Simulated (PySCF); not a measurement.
## Distorted geometries of [Ce(CO3)]2+

[Ce(CO3)]2+ (singlet). PySCF 2.14.0, RKS PBE0, Ce lcecp-2-SVP with ECP46, O def2-SVP, C def2-SVP; non-relativistic Hamiltonian with scalar-relativistic core potentials where named; density fitting; no spin-orbit coupling. Relaxed geometry:

```xyz
5

Ce    0.0000    0.0000   -0.5299
O     1.0842    0.0000    1.1326
O    -1.0842    0.0000    1.1326
C     0.0000    0.0000    2.0508
O     0.0000    0.0000    3.2003
```

Question: Order these distorted geometries by energy above the relaxed one, lowest first.
A.
```xyz
5

Ce   -0.0230    0.0173   -0.5496
O     1.1391   -0.0529    1.0931
O    -1.1015    0.0122    1.0459
C     0.0054   -0.0773    2.1267
O    -0.0201    0.1008    3.2703
```
B.
```xyz
5

Ce   -0.0722   -0.1158   -0.5632
O     1.0986    0.2035    1.0198
O    -1.1359    0.0469    1.1735
C     0.0070    0.0198    2.0729
O     0.1025   -0.1545    3.2834
```
C.
```xyz
5

Ce   -0.0277    0.0034   -0.5508
O     1.0880    0.0051    1.1647
O    -1.0792   -0.0345    1.1480
C    -0.0093    0.0333    2.0631
O     0.0282   -0.0073    3.1616
```

Answer: C (0.25 eV), A (0.46 eV), B (0.56 eV).

Question: Which forces (eV/Å) act in the one that lies 0.56 eV up?

Answer: 
```
Ce   0.11  0.51  1.53
O   -1.65 -0.74  0.61
O    2.08 -0.49  0.73
C   -0.09 -0.39  4.50
O   -0.46  1.11 -7.37
```
Forces carry noise of the integration grid, about 0.01 to 0.03 eV/Å.

Cost: 4 timed runs behind this (inputs of 5 atoms) needed 3.1 to 26 s of wall time each, on 2 threads of Arm Neoverse V1. The hosts were shared with other jobs, which can slow a run.
